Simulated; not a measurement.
The numbers below are computed, except where a source is named.
Ts, 117 electrons, occupied as [Rn] 5f14 6d10 7s1 7p5 7d1 (a chosen configuration; the ground configuration is not known).

Code: a radial shooting solver on a logarithmic mesh with Libxc functionals. Model: Dirac Kohn-Sham, LDA (Slater exchange, Perdew-Wang correlation), spin-unpolarised, spherical densities, finite nucleus; open shells fill j = l - 1/2 first; Fermi nuclear charge, rms radius 6.13 fm (estimated from 0.836 A^(1/3) + 0.57 fm).

Energy parts (eV):
| part | energy |
|---|---|
| total | -1455796.06 |
| kinetic | 2196083.39 |
| electron-nucleus | -4140258.82 |
| Hartree | 508632.88 |
| exchange-correlation | -20253.51 |

Orbitals (lengths in bohr, moments of r in powers of bohr):
orbital  occ.  eigenvalue (eV)   <1/r>      <r^2>
1s1/2       2        -216051.2   209.3  0.0001199
2s1/2       2        -44914.62   57.15   0.001685
2p1/2       2        -44018.53   58.81   0.001051
2p3/2       4        -30008.44   30.31   0.002198
3s1/2       2        -12174.41   19.70    0.01129
3p1/2       2        -11684.50   19.99   0.009714
3p3/2       4        -8270.360   12.43    0.01570
3d3/2       4        -7450.142   12.33    0.01142
3d5/2       6        -6902.516   11.32    0.01291
4s1/2       2        -3568.553   8.306    0.05075
4p1/2       2        -3316.780   8.304    0.04868
4p3/2       4        -2329.171   5.741    0.07244
4d3/2       4        -1926.158   5.577    0.06815
4d5/2       6        -1775.208   5.215    0.07471
4f5/2       6        -1247.936   5.010    0.06292
4f7/2       8        -1202.861   4.876    0.06576
5s1/2       2        -980.2868   3.847     0.1929
5p1/2       2        -863.0342   3.769     0.1975
5p3/2       4        -569.6253   2.775     0.2889
5d3/2       4        -396.0670   2.579     0.3190
5d5/2       6        -356.0399   2.428     0.3495
6s1/2       2        -208.9653   1.751     0.7569
6p1/2       2        -163.3871   1.651     0.8384
5f5/2       6        -148.1519   2.093     0.4437
5f7/2       8        -138.9840   2.038     0.4646
6p3/2       4         -94.6516   1.233      1.300
6d3/2       4         -39.5728   1.006      1.914
6d5/2       6         -33.1949  0.9376      2.172
7s1/2       1         -28.7652  0.7100      3.845
7p1/2       2         -16.9473  0.6107      5.130
7p3/2       3          -8.1515  0.4339      9.546
7d3/2       1          -0.7156  0.1875      58.77
7d5/2       0          -0.5962  0.1668      72.27

The highest occupied level is 7d3/2 at -0.716 eV. The density falls to 0.001 e/bohr^3 at r = 4.98 bohr.

Time and hardware: the calculation behind this took 0.31 s (wall time) on one thread (processor not recorded).
